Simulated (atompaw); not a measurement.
**Scattering properties, PAW (atompaw) potential for N (Z = 7)**

atompaw 4.2.0.5 input, output lines left out:

```
N 7
LDA-PW scalarrelativistic loggrid 1500 logderivrange -3 5 201
2 2 0 0 0 0
2 0 1
2 1 4
0 0 0
c
v
v
2
2.70 2.10 2.30 2.55
y
3.05
n
y
-0.25
n
y
0.4
y
1.55
n
bloechl besselshape
bessel
```

The phase is arctan(r·u′/u) with u = r·R(r), unwrapped; energies in Ry, scanned from -3 to 5 Ry. A pole is an energy at which the radial function vanishes at the test radius. The pseudo phase is shifted by a multiple of π to meet the all-electron one at the reference energy, and phase errors are pseudo minus all-electron; the curves can meet again beyond the range given. Levels narrower than the energy grid can be missing from the lists of poles.

```csv
channel,radius (bohr),reference energy (Ry),"poles, all-electron","poles, pseudo",unbroken range about the reference energy with phases within 0.05 rad,phase error 1 Ry above the reference energy (rad)
s,2.71,-1.39,"-1.24, 3.66","-1.24, 3.65",the whole range,-0.001
p,2.71,-0.56,"-0.35, 3.76","-0.35, 4.13",below 1.4,+0.001
d,2.71,0.40,2.88,"2.71, 3.62",below 2.8,-0.000
```

Phases in the d channel:

| E (Ry) | all-electron | pseudo |
| --- | --- | --- |
| -3.00 | 1.374 | 1.373 |
| -2.52 | 1.359 | 1.359 |
| -2.04 | 1.341 | 1.341 |
| -1.56 | 1.317 | 1.317 |
| -1.08 | 1.285 | 1.284 |
| -0.60 | 1.237 | 1.236 |
| -0.12 | 1.158 | 1.158 |
| 0.36 | 1.003 | 1.003 |
| 0.84 | 0.583 | 0.583 |
| 1.32 | -0.541 | -0.541 |
| 1.80 | -1.211 | -1.211 |
| 2.28 | -1.436 | -1.441 |
| 2.76 | -1.549 | -1.591 |
| 3.24 | -1.630 | -4.564 |
| 3.72 | -1.707 | -4.728 |
| 4.20 | -1.809 | -4.787 |
| 4.68 | -2.009 | -4.834 |

Time and hardware: the atompaw run behind this needed 1.8 s (wall time) on one thread (processor not recorded).
